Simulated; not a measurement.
Question: Coherent X-ray form factor from a spherical all-electron density. All-electron calculation, scalar-relativistic Kohn-Sham, LDA (Slater exchange, VWN5 correlation), spin-polarised, spherical densities, finite nucleus; Fermi nuclear charge, rms radius of each element as measured or else 0.836 A^(1/3) + 0.57 fm. Program: a radial shooting solver on a logarithmic mesh with Libxc functionals.

| sin(theta)/lambda (1/angstrom) | f0 (electrons) |
|---|---|
| 0.05 | 66.890 |
| 0.1 | 66.561 |
| 0.15 | 66.019 |
| 0.2 | 65.274 |
| 0.25 | 64.339 |
| 0.3 | 63.231 |
| 0.4 | 60.569 |
| 0.5 | 57.451 |
| 0.6 | 54.049 |
| 0.8 | 47.012 |
| 1 | 40.409 |
| 1.25 | 33.415 |
| 1.5 | 27.884 |
| 2 | 20.282 |

The species is in the configuration that NIST lists as its ground one. Which atom or ion scatters so?

Answer: The mendelevium ion Md34+, [Kr] 4d10 4f14 5s2 5p5. Extrapolating in s^2 from the first two rows gives f0(0) = 67.0, near the electron count 67; among species with that count, the fall with angle is slower the higher Z, and the table is that of Z = 101; from so few rows the species is fixed only to a neighbour or two.

Time and hardware: the calculation behind this took 0.25 s of wall time on one thread (processor not recorded).
